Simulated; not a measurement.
Relaxed structures of CH$_{2}$OSSi, closed shell (PBE0-D4/def2-TZVP; forces vanish, vibrations not checked; lower isomers may exist, and structures with a doubtful reference or unclear bonds are left out; Å). Basis: def2-TZVPP; cores frozen in the correlated methods.

(1) Rank them by CCSD(T) energy, lowest first, and give each one's height above the lowest. Links in brackets join atoms within 1.22 times the sum of their covalent radii (1.1 for two metals). (Judge from chemistry; the value comes from the calculation.)
A.
CH₂OSSi ([O][Si]1[CH][SH]1)
```
6
angstrom
O -0.8580 -2.3714 0.5476
Si -0.1245 -1.0817 0.2475
C 0.8880 0.2390 0.0591
S -0.4855 0.8285 -0.9419
H 1.8095 0.7770 0.1932
H -1.2296 1.6085 -0.1055
```
B.
CH₂OSSi ([O][C][SiH][SH])
```
6
angstrom
O -0.5074 -2.1017 0.7749
Si 1.0580 0.0431 -0.6452
C 0.0667 -1.2116 0.3735
S -0.7403 1.1747 -1.1565
H 1.5411 0.6855 0.6286
H -1.0726 1.6708 0.0471
```
C.
CH₂OSSi ([O][S][CH][SiH])
```
6
angstrom
O -0.0480 -2.2202 0.9034
Si -0.1297 1.7449 -0.6947
C 0.5582 0.1230 -0.0928
S -0.5503 -0.9352 0.4241
H 1.6096 -0.1545 -0.0645
H -1.5652 1.3066 -0.4026
```
D.
CH₂OSSi ([O][SH]1[CH][Si]1)
```
6
angstrom
O -1.0292 1.3032 -2.0138
Si -0.1526 -1.1695 0.1380
C 0.7391 0.3358 -0.1069
S -0.7636 0.8136 -0.6609
H 1.6700 0.8858 -0.0758
H -1.2384 1.7624 0.1939
```

T1 diagnostic: at most 0.021. The restricted Hartree–Fock reference is unstable towards an unrestricted one at one or more of these structures.

## Answers

(1) Computed: B (0.000 eV), A (1.082 eV), C (2.032 eV), D (2.698 eV). Heights count from the lowest.

For scale, one of the runs: CCSD(T)/def2-TZVPP, 174 basis functions, launched by `dft run in.yaml --threads 2 --pin off --events-out ev --progress --plain --max-ram 4352MiB`. The run took 66 s on 2 CPU threads of an Arm Neoverse N1 (shared host), with 1.5 GiB of host memory at its peak.
